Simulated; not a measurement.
Reactions of CH7ClSSi2 (`S[SiH2][SiH2]CCl`).

Program: an electronic-structure code. Geometries: PBE0-D4/def2-TZVP. ΔE: electronic, gas phase. CCSD(T)/CBS adds triple-zeta CCSD(T) − MP2 to the extrapolated MP2 energy (def2 sets, frozen cores). This one scheme is used for every species. Functionals use def2-TZVPP. Elements past krypton have def2 core potentials. For Br, Ge, Sb, Sn outer-core shells are correlated without core-valence functions, which leaves a few kJ/mol of doubt a bond. Scalar relativity is left out up to krypton. Each species was taken in one conformer, which may not be the lowest.

```json
{"reaction": "`S[SiH2][SiH2]CCl` + H–F → `FCCl` + `[SiH3][SiH2]S`", "PBE-D4 (eV)": "0.66"}
{"reaction": "`S[SiH2][SiH2]CCl` + `CSCO` → `OC[SiH2]CCl` + `CS[SiH2]S`", "PBE-D4 (eV)": "-0.69"}
{"reaction": "`S[SiH2][SiH2]CCl` + `NS` → `N[SiH2]CCl` + `S[SiH2]S`", "PBE-D4 (eV)": "-2.00"}
{"reaction": "`S[SiH2][SiH2]CCl` + `Cl[SiH2][GeH3]` → `S[SiH2][SiH2][GeH3]` + `ClC[SiH2]Cl`", "PBE-D4 (eV)": "-0.21"}
{"reaction": "`S[SiH2][SiH2]CCl` + `[SiH3][GeH3]` → `[SiH3][SiH2]S` + `ClC[SiH2][GeH3]`", "PBE-D4 (eV)": "0.00"}
{"reaction": "`S[SiH2][SiH2]CCl` + `C=C=C[SiH3]` → `C=C=C([SiH3])CCl` + `[SiH3][SiH2]S`", "PBE-D4 (eV)": "0.21"}
{"reaction": "`S[SiH2][SiH2]CCl` + `FBr` → `F[SiH2][SiH2]S` + `ClCBr`", "PBE-D4 (eV)": "-2.93"}
{"reaction": "`S[SiH2][SiH2]CCl` + `CBP` → `P[SiH2]CCl` + `CB[SiH2]S`", "PBE-D4 (eV)": "0.27"}
{"reaction": "`S[SiH2][SiH2]CCl` + `[CH3][SnH2][SiH3]` → `[CH3][SnH2][SiH2]S` + `[SiH3][SiH2]CCl`", "PBE-D4 (eV)": "-0.01"}
{"reaction": "`S[SiH2][SiH2]CCl` + `[SbH3]` → `ClC[SiH2][SbH2]` + `[SiH3]S`", "PBE-D4 (eV)": "-0.29"}
```

Problem. Give the CCSD(T)/CBS values in the same order. (Estimate.)

Solution. Computed: 0.80, -0.79, -2.27, -0.22, -0.02, 0.21, -3.22, 0.22, -0.02, -0.41 eV.

Largest T1 diagnostic: 0.015, for `CBP`.

Wall times of runs on species here (2 to 13 atoms): PBE-D4/def2-TZVPP single point (29 runs), 0.2 to 5.5 s each on 2 to 4 threads, plus one NVIDIA H100 GPU for one of the runs; PBE0-D4/def2-TZVP vibrational analysis (22 runs), 1.2 s to 4 min each on 2 to 4 threads. They ran on various AMD EPYC, Arm Neoverse and Intel Xeon processors (where recorded). Some hosts and some GPUs were shared, so the times are rough. The program was a development build.
